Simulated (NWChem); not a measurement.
**Atomisation of CH3NO2Si**

```
Si
O 1 1.6404
H 2 0.9656 1 119.03
O 1 1.7604 2 116.48 3 59.17
C 4 1.3740 1 82.25 2 -121.41
N 5 1.2855 4 115.13 1 3.43
H 5 1.1018 6 128.24 1 175.89
H 1 1.4716 2 106.35 3 -173.81
```
Charge 0, spin multiplicity 1.

Everything below was run with NWChem. All single points use one geometry, from B3LYP/def2-SVP, a minimum by its harmonic frequencies. It is one conformer; others weren't searched.

Basis set: def2-TZVP. The atomisation energy is electronic alone: no zero-point, thermal, spin-orbit or counterpoise terms. No value is extrapolated to the basis-set limit. Free atoms are single determinants with multiplicities O 3, Si 3, N 4, C 3, H 2.

B3LYP has NWChem's definition, with VWN1-RPA local correlation. The structure started from a generated list of species. No SCF solution was tested for a lower state.

Task: One of these methods gave an atomisation energy of 820.4 kcal/mol. Which?
A) B3LYP
B) PBE0
C) r2SCAN
D) BP86

Result: D, BP86. The others give 794.5 (r2SCAN), 788.6 (PBE0), 784.7 (B3LYP).
